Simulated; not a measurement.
Input:

```yaml
accuracy: low
crystal:
  lattice:
    - [8.098775, 0.0, 0.0]
    - [0.0, 8.098775, 0.0]
    - [0.0, 0.0, 8.098775]
  atoms:
    - { symbol: O, position: [0.3394716, 0.5382636, 0.45008] }
    - { symbol: C, position: [0.357428, 0.5387788, 0.594514] }
    - { symbol: S, position: [0.3812728, 0.5394631, 0.7863122] }
    - { symbol: O, position: [0.9075592, 1.0186188, 0.8990394] }
    - { symbol: C, position: [0.7635925, 0.9972578, 0.8979506] }
    - { symbol: S, position: [0.572415, 0.968892, 0.8965048] }
    - { symbol: O, position: [1.009578, 0.5836739, 0.2379687] }
    - { symbol: C, position: [0.9320563, 0.4880735, 0.3156528] }
    - { symbol: S, position: [0.8291129, 0.3611229, 0.4188118] }
    - { symbol: O, position: [0.5909824, 1.0093117, 0.4616476] }
    - { symbol: C, position: [0.5700913, 0.90379, 0.3636037] }
    - { symbol: S, position: [0.5423494, 0.7636648, 0.2334082] }
    - { symbol: O, position: [0.0783365, 0.1648809, 0.2687799] }
    - { symbol: C, position: [0.1610192, 0.1293977, 0.3831844] }
    - { symbol: S, position: [0.2708161, 0.0822786, 0.5351054] }
    - { symbol: O, position: [0.8839983, 0.6485963, 0.6199572] }
    - { symbol: C, position: [0.8581275, 0.6140731, 0.7589634] }
    - { symbol: S, position: [0.8237728, 0.5682288, 0.9435538] }
    - { symbol: O, position: [0.0411285, 0.2982382, 0.6690118] }
    - { symbol: C, position: [0.0902294, 0.3250409, 0.8033792] }
    - { symbol: S, position: [0.1554319, 0.360633, 0.9818096] }
    - { symbol: O, position: [0.1424969, 0.7658816, 0.4624039] }
    - { symbol: C, position: [0.1458391, 0.7835429, 0.6068366] }
    - { symbol: S, position: [0.1502774, 0.8069958, 0.7986329] }
basis:
  ecutwfc: 420.0
kpoints:
  mp_grid: { grid: [1, 1, 1] }
hamiltonian:
  xc: pbe
  dispersion: d3bj
scf:
  occupations: { method: fermi_dirac, width: 0.02 }
  lower_state_search: "off"
relax:
  f_tol: 0.3
  max_steps: 15
  adjacent_minimum: "off"
```

Command:

```bash
$ dft run input.yaml --threads 1 --pin off --max-ram 3072MiB --backend cpu --events-out ev --progress --plain --runs-dir out
```

Hardware: 1 thread of AMD EPYC 9R45 96-Core Processor (Zen 5), on a shared host.

**Question.** Roughly how long does this run take, and how much memory?

**Answer.** 20 s, with a peak of 0.58 GiB, for 14 ionic steps.
